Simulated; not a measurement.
Results of a calculation; reference values are marked as such.
Species: neutral moscovium. Configuration: [Rn] 5f14 6d10 7s2 7p2 7d1 (a chosen configuration; the ground configuration is not known).

Code: a radial shooting solver on a logarithmic mesh with Libxc functionals. Model: scalar-relativistic Kohn-Sham, TASK exchange with Perdew-Wang LDA correlation, spin-polarised, spherical densities, finite nucleus; open shells are filled with parallel spins first (spin-orbit coupling, left out, can overturn this in heavy ions); meta-GGA in the generalised Kohn-Sham scheme; Fermi nuclear charge, rms radius 6.1 fm (estimated from 0.836 A^(1/3) + 0.57 fm).

Energy parts (hartree):
total: -50432.0285
kinetic: 68457.9574
electron-nucleus: -135913.7370
Hartree: 17735.7980
exchange-correlation: -712.0469

Orbitals (lengths in bohr, moments of r in powers of bohr):
orbital,occ.,eigenvalue (hartree),<r^2>
1s up,1,-7611.010,0.0001275
1s down,1,-7611.009,0.0001275
2s up,1,-1573.235,0.001847
2s down,1,-1573.235,0.001847
2p up,3,-1157.739,0.001990
2p down,3,-1157.739,0.001990
3s up,1,-425.7006,0.01211
3s down,1,-425.7002,0.01211
3p up,3,-315.1394,0.01492
3p down,3,-315.1390,0.01492
3d up,5,-251.6773,0.01284
3d down,5,-251.6771,0.01284
4s up,1,-124.0379,0.05403
4s down,1,-124.0373,0.05403
4p up,3,-88.22225,0.06982
4p down,3,-88.22164,0.06982
4d up,5,-64.03545,0.07547
4d down,5,-64.03482,0.07547
4f up,7,-42.07293,0.06773
4f down,7,-42.07232,0.06773
5s up,1,-33.52702,0.2070
5s down,1,-33.52562,0.2070
5p up,3,-21.51007,0.2821
5p down,3,-21.50881,0.2821
5d up,5,-12.56001,0.3591
5d down,5,-12.55843,0.3591
5f up,7,-4.39288,0.4986
5f down,7,-4.39084,0.4986
6s up,1,-6.88544,0.8322
6s down,1,-6.88213,0.8328
6p up,3,-3.47848,1.309
6p down,3,-3.47820,1.309
6d up,5,-1.02980,2.494
6d down,5,-1.01911,2.384
7s up,1,-0.93722,4.777
7s down,1,-0.88304,4.318
7p up,2,-0.33439,9.561
7d up,1,-0.01930,167.5

The highest occupied level is 7d up at -0.525 eV. The density falls to 0.001 e/bohr^3 at r = 4.43 bohr.

Empty levels of this run are not shown, since the potential may be unsettled where no density lies.

Time and hardware: the calculation behind this needed 0.61 s on one thread (processor not recorded).
